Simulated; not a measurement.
AlMe2I (C₂H₆AlI). Total charge 0; singlet. Geometry PBE-D4/def2-SVP, basis def2-TZVP.

```xyz
10

Al    0.251   -0.525   -0.159
C     0.760    0.245    1.570
H    -0.118    0.269    2.252
H     1.095    1.297    1.448
H     1.567   -0.321    2.075
C    -1.020    0.295   -1.405
H    -0.605    1.245   -1.806
H    -1.967    0.559   -0.885
H    -1.265   -0.358   -2.265
I     1.302   -2.708   -0.826
```

```csv
run,HOMO (eV),LUMO (eV)
A,-6.19,-1.77
B,-6.48,-1.54
C,-6.14,-1.65
D,-9.84,1.77
E,-9.44,0.60
F,-9.90,0.99
```

In the def2 sets I takes a core potential; there is no spin–orbit coupling. LC-ωPBE has ω = 0.4 bohr⁻¹.

Question: The runs used B97M-V, HF, LC-ωPBE, PBE, revPBE, ωB97M-V. Estimate which is which.

Answer: A PBE (0 % exact exchange); B B97M-V (0 % exact exchange); C revPBE (0 % exact exchange); D HF (100 % exact exchange); E ωB97M-V (range-separated); F LC-ωPBE (range-separated). Exact exchange lowers occupied and raises empty levels; among semilocal functionals meta-GGAs tend to open the gap a little, and such runs are hard to tell apart. The gap grows from 4.42 eV (PBE) to 11.60 eV (HF).

Time and hardware: 6 timed runs behind this (inputs of 10 atoms) needed 1.9 to 8.5 s of wall time each (median 2.7 s), on 2 threads of AMD EPYC 7R13. For example: PBE-D4/def2-TZVP single point, 2 s; wB97M-V/def2-TZVP single point, 8.5 s. The times give a sense of scale, and aren't a controlled comparison. The hosts were shared, and the program was a development build.
